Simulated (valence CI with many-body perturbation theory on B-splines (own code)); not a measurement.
Results of a calculation; reference values are marked as such.
## Rg7+: what each term of the Hamiltonian does

Level of theory: configuration interaction combined with many-body perturbation theory (CI+MBPT): four valence electrons over a frozen Dirac-Fock core [Rn] 5f14, radial functions for each j: 9 s, 9 p, 10 d, 8 f, 5 g, 3 h, 1 i, with the one-electron correlation potential Σ1, the two-electron term Σ2, the three-electron term Σ3, Breit, model QED; selected CI, second order for the rest, scaled by the run's own slope (own B-spline code, finite nucleus).

No measured spectrum was set against this ion. As an estimate, terms of the open shell hold to 2 to 4 % of their energy, and close levels can change places; different configurations can be misplaced against each other by 1,000 to 8,000 cm⁻¹. Core correlation moves these levels by up to 15000 cm⁻¹, and in measured spectra 5 to 20 % of such shifts remained as error; rates that hang on mixing are uncertain with them. The start configuration was taken from a lighter ion of the sequence.

Each rung adds one term. CI alone is the Dirac-Coulomb CI over the frozen core; QED comes last and gives the full result, which names the levels. Energies are above (6d3/2^4) J=0 on the same rung, in cm⁻¹.

Levels are named by their leading jj configuration (3d3/2^4 stands for four electrons in 3d with j = 3/2), which in mixed levels can hold well under half, so a name can repeat and another be missing. Letters in brackets count levels of one name in rising energy.

```tsv
Level	CI alone	+ Σ1	+ Σ2	+ Σ3	+ Breit	Full
(6d3/2^3 6d5/2) J=1	21722	24107	24238	24291	23923	24000
(6d3/2^3 6d5/2) J=2	32034	34914	35142	35160	34723	34816
(6d3/2^3 6d5/2) J=4	33744	36296	36652	36595	36204	36281
(6d3/2^3 6d5/2) J=3	36172	39044	39316	39279	38849	38938
(6d3/2^2 6d5/2^2) J=0 [a]	51424	56236	57549	57514	56782	56944
(6d3/2^2 6d5/2^2) J=2 [a]	53601	58122	59076	59153	58482	58644
(6d3/2^2 6d5/2^2) J=4 [a]	54917	59834	60511	60514	59758	59914
(6d3/2^2 6d5/2^2) J=3 [a]	56516	61317	61861	61827	61103	61258
(6d3/2^2 6d5/2^2) J=5	61139	66068	66634	66575	65815	65970
(6d3/2^2 6d5/2^2) J=1	60084	65036	66452	66541	65820	66026
(6d3/2^2 6d5/2^2) J=6	64480	69477	70087	70029	69250	69405
(6d3/2^2 6d5/2^2) J=2 [b]	65893	70733	71961	72006	71301	71510
(6d3/2^2 6d5/2^2) J=3 [b]	67182	72036	72876	72809	72086	72255
(6d3/2^2 6d5/2^2) J=4 [b]	67627	72680	73691	73540	72775	72940
(6d3/2^2 6d5/2^2) J=2 [c]	75253	80400	82745	82805	82082	82309
(6d3/2^2 6d5/2^2) J=4 [c]	79934	85934	86932	86877	85996	86196
(6d3/2^3 7s) J=1	84700	87597	92626	93060	93147	94017
(6d3/2 6d5/2^3) J=3 [a]	85866	93066	94944	94905	93814	94066
(6d3/2^2 6d5/2^2) J=2 [d]	87155	91532	94549	94624	94016	94356
```

**Question.** How does the ionisation energy move along the ladder, and which term matters most?

**Answer.** CI alone 98.85, + Σ1 100.65, + Σ2 101.60, + Σ3 101.58, + Breit 101.53, + QED 101.55 eV. The largest step is Σ1, 1.80 eV.

Timing: the run behind this needed 5.4 min (wall time) on one thread of Intel Xeon at 2.3 GHz. The host was shared, so the time is rough.
